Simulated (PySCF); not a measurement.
## EPR parameters of C4H5N2O2S

C4H5N2O2S (doublet state).
Geometry (GFN2-xTB, Å), atoms numbered from 1 in this order:
```xyz
14
C4H5N2O2S angstrom
C      2.231    1.221    0.326
O      2.131   -0.195    0.371
C      0.922   -0.684    0.185
N     -0.163   -0.043   -0.030
C     -1.214   -0.940   -0.170
C     -2.483   -0.461   -0.410
O     -2.742    0.851   -0.515
N     -0.918   -2.242   -0.060
S      0.670   -2.442    0.221
H      1.610    1.671    1.103
H      3.280    1.452    0.495
H      1.910    1.594   -0.649
H     -3.330   -1.113   -0.526
H     -1.906    1.330   -0.393
```

The hyperfine couplings belong to this conformer and change with its torsions.

The species is `c1(OC)nc([CH]O)ns1` [radical].

The calculation used UKS B3LYP, pcH-1 on C H N O S, non-relativistic, mean-field spin-orbit, GIAO (PySCF 2.14.0). The structure is a single GFN2-xTB conformer in the gas phase; no vibrational or solvent corrections. Couplings are sensitive to structure, and on GFN2-xTB geometries they can be far from those on DFT ones. The SCF solution wasn't tested for stability.

```
g1, g2, g3                      : 2.00204, 2.00437, 2.00639
g_iso                           : 2.00427
Form of g                       : rhombic: the two nearest values differ by 46 % of g3 − g1
⟨S²⟩                            : 0.7692 (exact 0.7500)
α and β electrons               : 38, 37
HOMO–LUMO gap, α and β orbitals : 4.38, 4.83 eV
```

Hyperfine couplings atom by atom, in 10⁻⁴ cm⁻¹; T1 to T3 are the principal values of the dipolar part (1 × 10⁻⁴ cm⁻¹ = 2.998 MHz):

| atom | isotope | a_iso | of which spin–orbit | T1 | T2 | T3 | Mulliken spin population |
| --- | --- | --- | --- | --- | --- | --- | --- |
| C1 | 13C | 0.0 | 0.0 | -0.1 | 0.0 | 0.1 | 0.00 |
| O2 | 17O | 0.8 | 0.0 | -0.9 | -0.7 | 1.6 | -0.01 |
| C3 | 13C | -3.7 | 0.0 | -3.1 | 1.4 | 1.7 | -0.05 |
| N4 | 14N | 0.6 | 0.0 | -0.7 | -0.6 | 1.3 | 0.04 |
| C5 | 13C | -13.9 | 0.0 | -5.7 | 1.9 | 3.7 | -0.13 |
| C6 | 13C | 15.7 | 0.0 | -16.9 | -16.7 | 33.6 | 0.57 |
| O7 | 17O | -5.9 | 0.0 | -19.4 | 9.4 | 10.0 | 0.12 |
| N8 | 14N | 5.6 | 0.0 | -6.4 | -6.2 | 12.7 | 0.37 |
| S9 | 33S | 0.3 | -0.1 | -4.8 | -3.7 | 8.5 | 0.12 |
| H10 | 1H | -0.3 | 0.0 | -0.2 | -0.2 | 0.4 | 0.00 |
| H11 | 1H | 0.0 | 0.0 | -0.1 | -0.1 | 0.2 | 0.00 |
| H12 | 1H | -0.3 | 0.0 | -0.2 | -0.2 | 0.4 | 0.00 |
| H13 | 1H | -14.1 | 0.0 | -7.3 | -0.7 | 8.1 | -0.03 |
| H14 | 1H | -3.6 | 0.0 | -3.5 | -2.5 | 6.0 | 0.00 |

The Mulliken spin populations are largest on C6 (+0.57), N8 (+0.37), C5 (-0.13) and O7 (+0.12). The positive populations add up to 1.22 and the negative ones to -0.22, together 2S = 1. The angles at C6 add up to 360.0°, so it is planar; its axial dipolar tensor and the negative coupling of its proton fit spin in a p orbital normal to that plane.

C6, the radical centre as drawn in `COc1nc([CH]O)ns1`, holds a spin population of +0.57 out of 1.

Axes: g3 points within 10° of the N4–C5 bond.

Under fast tumbling the dipolar parts average out, and these isotropic splittings remain: 1 × 1H (H13, I = 1/2, 2 lines) with 1.50 mT, 1 × 14N (N8, I = 1, 3 lines) with 0.60 mT, 1 × 1H (H14, I = 1/2, 2 lines) with 0.38 mT and 1 × 14N (N4, I = 1, 3 lines) with 0.06 mT.

The 13C coupling of C6 (47.1 MHz) shows only in satellite lines or after enrichment, since that isotope makes up about 1.07 % of natural carbon.

The 17O coupling of O7 (-17.8 MHz) shows only in satellite lines or after enrichment, since that isotope makes up about 0.038 % of natural oxygen.

β density exceeds α density at some nuclei, such as C5 (-0.0370), C3 (-0.0098) and H13 (-0.0094), spin density in bohr⁻³. In a single determinant that takes different orbitals for the two spins, that is spin polarisation.

The PySCF run behind this (14 atoms in its input) took 1.7 min of wall time on one thread of Arm Neoverse V2, with a peak memory of 0.97 GiB. The host was shared, so the time is rough.
